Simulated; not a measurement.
Harmonic frequencies (cm⁻¹) at PBE0-D4/def2-TZVP from the program: 91, 173, 238, 270, 437, 517, 761, 812, 851, 984, 1010, 1077, 1112, 1118, 1218, 1276, 1307, 1370, 1390, 1405, 1483, 1661, 2566, 2643, 2942, 3040, 3048, 3088, 3514, 3595.

Each molecule was computed in one conformer, which needn't be the lowest.

(1) Which molecule is it?
A. `CBCN`
B. `BN(C)C`
C. `BCCN`
D. `CB(C)N`

Answers

(1) C.

Wall times of runs on species here: PBE0-D4/def2-TZVP vibrational analysis (4 runs), 2.6 to 5 min each. They ran on 2 threads of Arm Neoverse V1 or Arm Neoverse V2 (where recorded). Some shared hosts; development build.
